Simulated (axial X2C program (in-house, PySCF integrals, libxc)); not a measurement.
# Curves of CfS⁺ from open-shell CI on f9 s0

Computed with an axial X2C code built on PySCF integrals: two-component X2C with atomic mean-field Coulomb and Gaunt terms, basis Cf dyall-v3z, S dyall-v3z (cores contracted in-house). Orbitals come from Hartree–Fock averaged over the configuration Cf f9 s0; CI then distributes these electrons over the f, s shells of Cf.

Scan along the bond; masses Cf 251.080 u, S 31.972 u. Energies in cm⁻¹ from the lowest point; levels are followed by energy order within each Ω. Lowest level at 2.268 Å: 100% f9.

```json
{"R (Å)": "2.109", "(1)Ω=15/2": "3883", "(1)Ω=13/2": "4840", "(1)Ω=11/2": "5459", "(1)Ω=9/2": "5858", "(1)Ω=7/2": "6114", "(1)Ω=5/2": "6271", "(1)Ω=3/2": "6352", "(1)Ω=1/2": "6383", "(2)Ω=13/2": "11825"}
{"R (Å)": "2.189", "(1)Ω=15/2": "963", "(1)Ω=13/2": "1864", "(1)Ω=11/2": "2476", "(1)Ω=9/2": "2893", "(1)Ω=7/2": "3172", "(1)Ω=5/2": "3350", "(1)Ω=3/2": "3448", "(1)Ω=1/2": "3489", "(2)Ω=13/2": "8864"}
{"R (Å)": "2.268", "(1)Ω=15/2": "0", "(1)Ω=13/2": "849", "(1)Ω=11/2": "1451", "(1)Ω=9/2": "1875", "(1)Ω=7/2": "2168", "(1)Ω=5/2": "2358", "(1)Ω=3/2": "2468", "(1)Ω=1/2": "2517", "(2)Ω=13/2": "7866"}
{"R (Å)": "2.359", "(1)Ω=15/2": "657", "(1)Ω=13/2": "1451", "(1)Ω=11/2": "2035", "(1)Ω=9/2": "2459", "(1)Ω=7/2": "2759", "(1)Ω=5/2": "2958", "(1)Ω=3/2": "3077", "(1)Ω=1/2": "3131", "(2)Ω=13/2": "8489"}
{"R (Å)": "2.449", "(1)Ω=15/2": "2642", "(1)Ω=13/2": "3386", "(1)Ω=11/2": "3948", "(1)Ω=9/2": "4365", "(1)Ω=7/2": "4665", "(1)Ω=5/2": "4869", "(1)Ω=3/2": "4993", "(1)Ω=1/2": "5051", "(2)Ω=13/2": "10445"}
{"R (Å)": "2.551", "(1)Ω=15/2": "5955", "(1)Ω=13/2": "6645", "(1)Ω=11/2": "7176", "(1)Ω=9/2": "7579", "(1)Ω=7/2": "7874", "(1)Ω=5/2": "8078", "(1)Ω=3/2": "8204", "(1)Ω=1/2": "8264", "(2)Ω=13/2": "13726"}
{"R (Å)": "2.676", "(1)Ω=15/2": "10843", "(1)Ω=13/2": "11469", "(1)Ω=11/2": "11955", "(1)Ω=9/2": "12329", "(1)Ω=7/2": "12609", "(1)Ω=5/2": "12807", "(1)Ω=3/2": "12933", "(1)Ω=1/2": "12994", "(2)Ω=13/2": "18572"}
```

Fit the curves (1)Ω=15/2, (1)Ω=13/2, (1)Ω=11/2, (1)Ω=9/2, (1)Ω=7/2, (1)Ω=5/2, (1)Ω=3/2, (1)Ω=1/2, (2)Ω=13/2 near their minima.

From the open-shell CI curves, Te from the lowest:

| level | Te (cm⁻¹) | Re (Å) | ωe (cm⁻¹) |
| --- | --- | --- | --- |
| (1)Ω=15/2 | 0 | 2.278 | 514.0 |
| (1)Ω=13/2 | 842 | 2.280 | 512.0 |
| (1)Ω=11/2 | 1442 | 2.281 | 510.5 |
| (1)Ω=9/2 | 1867 | 2.281 | 509.3 |
| (1)Ω=7/2 | 2161 | 2.281 | 508.5 |
| (1)Ω=5/2 | 2353 | 2.280 | 508.2 |
| (1)Ω=3/2 | 2464 | 2.280 | 508.0 |
| (1)Ω=1/2 | 2514 | 2.279 | 507.9 |
| (2)Ω=13/2 | 7862 | 2.279 | 513.1 |

Without dynamic correlation distances can be off by several hundredths of an Å (long for ionic bonds, short for multiple bonds) and the wavenumbers are rough.

The 9 lowest curves are shown; the next is (2)Ω=11/2, from 8221 cm⁻¹.

There is no dynamic correlation: spin–orbit spacings and, for f shells, spacings inside one term are the most reliable numbers, splittings between terms come out too wide, and energies between configurations are not reliable, so the lowest level need not be the ground state of the molecule. At most 4 roots were kept for each Ω > 0 (twice that for Ω = 0) within 2.2 eV of the lowest, so higher up levels can be missing between those listed; levels with Ω > 0 are doubly degenerate and listed once, Ω = 0 levels singly. States that fill the shells left empty in the average are placed too high.

Cost: 9 timed runs behind this (inputs of 2 atoms) needed 4.4 to 89 s of wall time each (median 6.6 s), on one thread of Arm Neoverse N1. The hosts were shared with other jobs, which can slow a run.
